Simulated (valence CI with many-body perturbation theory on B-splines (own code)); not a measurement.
Th68+: calculated level list

Computed by valence CI with perturbative core correlation (CI+MBPT): four valence electrons over a frozen Dirac-Fock core [Ar], radial functions for each j: 7 s, 7 p, 8 d, 6 f, 4 g, 1 h, with the one-electron correlation potential Σ1 (screened to all orders), the two-electron term Σ2, the three-electron term Σ3, Breit, model QED; selected single and double excitations, second order for the rest, scaled by the run's own slope (own B-spline code, finite nucleus).

No measured spectrum was set against this ion. As an estimate, large intervals hold to a few tenths of a per cent, small ones and those within an open d or f shell to about a per cent. The list stops below the first excitations out of the core. Only levels of the ground parity were solved; by the run's estimate the other parity begins above the list, which can be wrong where configurations are misplaced.

Levels 1 to 5 of 5, with energies above the lowest level, (3d3/2^4) J=0. "Leading %" is the weight of the configuration and term that name the level; weights of strongly mixed levels are sums over their largest components and can fall short. In the jj column 3d3/2^4 stands for four electrons in 3d with j = 3/2. Lifetimes count E1, E2, E3, M1 and M2 decay at the calculated energies, and are blank where another channel may lead or the interval is too uncertain; long ones can be off by a factor of two.

```
No.  Configuration  Term  J  E (cm⁻¹)  Leading %  Second component  Lifetime             Leading jj
  1            3d4    3P  0         0         62       22 % 3d4 5D                  3d3/2^4 (100 %)
  2            3d4    5D  1   1387600         53       47 % 3d4 3P   16.5 ns  3d3/2^3 3d5/2 (100 %)
  3            3d4    3F  4   1500100         27       27 % 3d4 1G            3d3/2^3 3d5/2 (100 %)
  4            3d4    5D  2   1552400         23       21 % 3d4 1D   14.4 μs   3d3/2^3 3d5/2 (99 %)
  5            3d4    3F  3   1582800         32       20 % 3d4 3G             3d3/2^3 3d5/2 (99 %)
```

The ionisation energy to 3d3 2D_3/2 of the next ion comes out as 8180 eV (NIST: 8180 ± 50 eV (theoretical)). All 5 levels together are meant to be complete up to 2537500 cm⁻¹.

Run time: a run of the calculation behind this took 36 s of wall time on one thread of Arm Neoverse N1. The host was shared with other jobs, which can slow a run.
